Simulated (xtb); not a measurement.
xtb input (GFN1-xTB):

```bash
xtb mol.xyz --gfn 1 --sp --chrg 1 --uhf 1
```
mol.xyz:
```
2

Rb    -0.00000000    -0.00000000    -1.22824055
Cl     0.00000000     0.00000000     2.67322944
```

Output:

```
-----------------------------------------------------------
     |                   =====================                   |
     |                           x T B                           |
     |                   =====================                   |
     |                         S. Grimme                         |
     |          Mulliken Center for Theoretical Chemistry        |
     |                    University of Bonn                     |
      -----------------------------------------------------------

   xtb is free software: you can redistribute it and/or modify it under
   the terms of the GNU Lesser General Public License as published by
   the Free Software Foundation, either version 3 of the License, or
   (at your option) any later version.

   xtb is distributed in the hope that it will be useful,
   but WITHOUT ANY WARRANTY; without even the implied warranty of
   MERCHANTABILITY or FITNESS FOR A PARTICULAR PURPOSE.  See the
   GNU Lesser General Public License for more details.

   Cite this work as:
   * C. Bannwarth, E. Caldeweyher, S. Ehlert, A. Hansen, P. Pracht,
     J. Seibert, S. Spicher, S. Grimme, WIREs Comput. Mol. Sci., 2020, 11,
     e01493. DOI: 10.1002/wcms.1493

   for GFN2-xTB:
   * C. Bannwarth, S. Ehlert and S. Grimme., J. Chem. Theory Comput., 2019,
     15, 1652-1671. DOI: 10.1021/acs.jctc.8b01176
   for GFN1-xTB:
   * S. Grimme, C. Bannwarth, P. Shushkov, J. Chem. Theory Comput., 2017,
     13, 1989-2009. DOI: 10.1021/acs.jctc.7b00118
   for GFN0-xTB:
   * P. Pracht, E. Caldeweyher, S. Ehlert, S. Grimme, ChemRxiv, 2019, preprint.
     DOI: 10.26434/chemrxiv.8326202.v1
   for GFN-FF:
   * S. Spicher and S. Grimme, Angew. Chem. Int. Ed., 2020, 59, 15665-15673.
     DOI: 10.1002/anie.202004239

   for ALPB and GBSA implicit solvation:
   * S. Ehlert, M. Stahn, S. Spicher, S. Grimme, J. Chem. Theory Comput.,
     2021, 17, 4250-4261. DOI: 10.1021/acs.jctc.1c00471

   for ddCOSMO and CPCM-X implicit solvation:
   * M. Stahn, S. Ehlert, S. Grimme, J. Phys. Chem. A,
     2023, XX, XXXX-XXXX. DOI: 10.1021/acs.jpca.3c04382

   for DFT-D4:
   * E. Caldeweyher, C. Bannwarth and S. Grimme, J. Chem. Phys., 2017,
     147, 034112. DOI: 10.1063/1.4993215
   * E. Caldeweyher, S. Ehlert, A. Hansen, H. Neugebauer, S. Spicher,
     C. Bannwarth and S. Grimme, J. Chem. Phys., 2019, 150, 154122.
     DOI: 10.1063/1.5090222
   * E. Caldeweyher, J.-M. Mewes, S. Ehlert and S. Grimme, Phys. Chem. Chem. Phys.
     2020, 22, 8499-8512. DOI: 10.1039/D0CP00502A

   for sTDA-xTB:
   * S. Grimme and C. Bannwarth, J. Chem. Phys., 2016, 145, 054103.
     DOI: 10.1063/1.4959605

   in the mass-spec context:
   * V. Asgeirsson, C. Bauer and S. Grimme, Chem. Sci., 2017, 8, 4879.
     DOI: 10.1039/c7sc00601b
   * J. Koopman and S. Grimme, ACS Omega 2019, 4, 12, 15120-15133.
     DOI: 10.1021/acsomega.9b02011

   for metadynamics refer to:
   * S. Grimme, J. Chem. Theory Comput., 2019, 155, 2847-2862
     DOI: 10.1021/acs.jctc.9b00143

   for SPH calculations refer to:
   * S. Spicher and S. Grimme, J. Chem. Theory Comput., 2021, 17, 1701-1714
     DOI: 10.1021/acs.jctc.0c01306

   for ONIOM refer to:
   * C. Plett, A. Katbashev, S. Ehlert, S. Grimme, M. Bursch,
     Phys. Chem. Chem. Phys., 2023, 25, 17860-17868. DOI: 10.1039/D3CP02178E

   for DIPRO refer to:
   * J. Kohn, N. Gildemeister, S. Grimme, D. Fazzi, A. Hansen,
     J. Chem. Phys., 2023, just accepted.

   for PTB refer to:
   * S. Grimme, M. Mueller, A. Hansen, J. Chem. Phys., 2023, 158, 124111.
     DOI: 10.1063/5.0137838

   with help from (in alphabetical order)
   P. Atkinson, C. Bannwarth, F. Bohle, G. Brandenburg, E. Caldeweyher
   M. Checinski, S. Dohm, S. Ehlert, S. Ehrlich, I. Gerasimov, C. Hölzer
   A. Katbashev, J. Kohn, J. Koopman, C. Lavigne, S. Lehtola, F. März, M. Müller,
   F. Musil, H. Neugebauer, J. Pisarek, C. Plett, P. Pracht, F. Pultar,
   J. Seibert, P. Shushkov, S. Spicher, M. Stahn, M. Steiner, T. Strunk,
   J. Stückrath, T. Rose, and J. Unsleber

   ID    Z sym.   atoms
    1   37 Rb     1
    2   17 Cl     2

           -------------------------------------------------
          |                Calculation Setup                |
           -------------------------------------------------

molecular fragmentation (1/2 indicates fragments):
12
# atoms in fragment 1/2:     1     1
 fragment masses (1/2) :       85.47       35.45
CMA distance (Bohr)    :   7.373
constraining FC (au)   :  0.0500

           -------------------------------------------------
          |                 G F N 1 - x T B                 |
           -------------------------------------------------

        Reference                      10.1021/acs.jctc.7b00118
      * Hamiltonian:
        H0-scaling (s, p, d)           1.850000    2.250000    2.000000
        zeta-weighting                 0.000000
      * Dispersion:
        s8                             2.400000
        a1                             0.630000
        a2                             5.000000
        s9                             0.000000
      * Repulsion:
        kExp                           1.500000
        rExp                           1.000000
      * Coulomb:
        alpha                          2.000000
        third order                    atomic
        anisotropic                    false
      * Halogen bond correction:
        rad-scale                      1.300000
        damping                        0.440000

          ...................................................
          :                      SETUP                      :
          :.................................................:
          :  # basis functions                  14          :
          :  # atomic orbitals                  13          :
          :  # shells                            5          :
          :  # electrons                         7          :
          :  # halogen bonds                     0          :
          :  max. iterations                   250          :
          :  Hamiltonian                  GFN1-xTB          :
          :  restarted?                      false          :
          :  GBSA solvation                  false          :
          :  PC potential                    false          :
          :  electronic temp.          300.0000000     K    :
          :  accuracy                    1.0000000          :
          :  -> integral cutoff          0.2500000E+02      :
          :  -> integral neglect         0.1000000E-07      :
          :  -> SCF convergence          0.1000000E-05 Eh   :
          :  -> wf. convergence          0.2000000E-04 e    :
          :  Broyden damping             0.4000000          :
          :  net charge                          1          :
          :  unpaired electrons                  1          :
          ...................................................

 iter      E             dE          RMSdq      gap      omega  full diag
   1     -4.0894731 -0.408947E+01  0.214E+00    1.25       0.0  T
   2     -4.0989828 -0.950969E-02  0.458E-01    2.71       1.0  T
   3     -4.0992868 -0.304056E-03  0.118E-01    3.11       1.0  T
   4     -4.0993057 -0.189024E-04  0.293E-02    3.27       2.4  T
   5     -4.0993061 -0.341298E-06  0.393E-03    3.25      18.0  T
   6     -4.0993061 -0.155347E-07  0.308E-05    3.24    2294.3  T
   7     -4.0993061 -0.901501E-12  0.946E-06    3.24    7477.4  T

   *** convergence criteria satisfied after 7 iterations ***

         #    Occupation            Energy/Eh            Energy/eV
      -------------------------------------------------------------
         1        2.0000           -1.0359867             -28.1906
         2        1.9852           -0.5949871             -16.1904
         3        1.5074           -0.5910281             -16.0827
         4        1.5074           -0.5910281             -16.0827 (HOMO)
         5                         -0.4717782             -12.8377 (LUMO)
         6                         -0.3284171              -8.9367
         7                         -0.3284171              -8.9367
         8                         -0.2735080              -7.4425
         9                         -0.1762980              -4.7973
       ...                                ...                  ...
        13                         -0.1755153              -4.7760
      -------------------------------------------------------------
                  HL-Gap            0.1192500 Eh            3.2450 eV
             Fermi-level           -0.5612016 Eh          -15.2711 eV

 SCC (total)                   0 d,  0 h,  0 min,  0.003 sec
 SCC setup                      ...        0 min,  0.000 sec (  6.576%)
 Dispersion                     ...        0 min,  0.000 sec (  2.274%)
 classical contributions        ...        0 min,  0.000 sec (  1.288%)
 integral evaluation            ...        0 min,  0.001 sec ( 19.304%)
 iterations                     ...        0 min,  0.001 sec ( 48.376%)
 molecular gradient             ...        0 min,  0.000 sec ( 13.397%)
 printout                       ...        0 min,  0.000 sec (  8.312%)

         :::::::::::::::::::::::::::::::::::::::::::::::::::::
         ::                     SUMMARY                     ::
         :::::::::::::::::::::::::::::::::::::::::::::::::::::
         :: total energy              -4.099732667112 Eh    ::
         :: gradient norm              0.009803511966 Eh/a0 ::
         :: HOMO-LUMO gap              3.244956584616 eV    ::
         ::.................................................::
         :: SCC energy                -4.099306077065 Eh    ::
         :: -> electrostatic           0.078773847084 Eh    ::
         :: repulsion energy           0.000001962378 Eh    ::
         :: dispersion energy         -0.000428552425 Eh    ::
         :: halogen bond corr.         0.000000000000 Eh    ::
         :: add. restraining           0.000000000000 Eh    ::
         :: total charge               1.000000000002 e     ::
         :::::::::::::::::::::::::::::::::::::::::::::::::::::

           -------------------------------------------------
          |                Property Printout                |
           -------------------------------------------------

    * Orbital Energies and Occupations

         #    Occupation            Energy/Eh            Energy/eV
      -------------------------------------------------------------
         1        2.0000           -1.0359867             -28.1906
         2        1.9852           -0.5949871             -16.1904
         3        1.5074           -0.5910281             -16.0827
         4        1.5074           -0.5910281             -16.0827 (HOMO)
         5                         -0.4717782             -12.8377 (LUMO)
         6                         -0.3284171              -8.9367
         7                         -0.3284171              -8.9367
         8                         -0.2735080              -7.4425
         9                         -0.1762980              -4.7973
        10                         -0.1762980              -4.7973
        11                         -0.1756931              -4.7809
        12                         -0.1756931              -4.7809
        13                         -0.1755153              -4.7760
      -------------------------------------------------------------
                  HL-Gap            0.1192500 Eh            3.2450 eV
             Fermi-level           -0.5612016 Eh          -15.2711 eV

  Mulliken/CM5 charges         n(s)   n(p)   n(d)
     1Rb    0.89082  0.89917   0.017  0.092  0.000
     2Cl    0.10918  0.10083   1.976  4.915 -0.000

Wiberg/Mayer (AO) data.
largest (>0.10) Wiberg bond orders for each atom

 ---------------------------------------------------------------------------
Note: The following floating-point exceptions are signalling: IEEE_DENORMAL
normal termination of xtb
     #   Z sym  total        # sym  WBO       # sym  WBO       # sym  WBO
 ---------------------------------------------------------------------------
     1  37 Rb   0.203 --     2 Cl   0.203
     2  17 Cl   0.203 --     1 Rb   0.203
 ---------------------------------------------------------------------------

 dipole moment from electron density (au)
     X       Y       Z
  -0.0000  -0.0000  -1.9249  total (Debye):    4.893

           -------------------------------------------------
          | TOTAL ENERGY               -4.099732667112 Eh   |
          | GRADIENT NORM               0.009803511966 Eh/α |
          | HOMO-LUMO GAP               3.244956584616 eV   |
           -------------------------------------------------

------------------------------------------------------------------------
------------------------------------------------------------------------
 total:
 SCF:
```
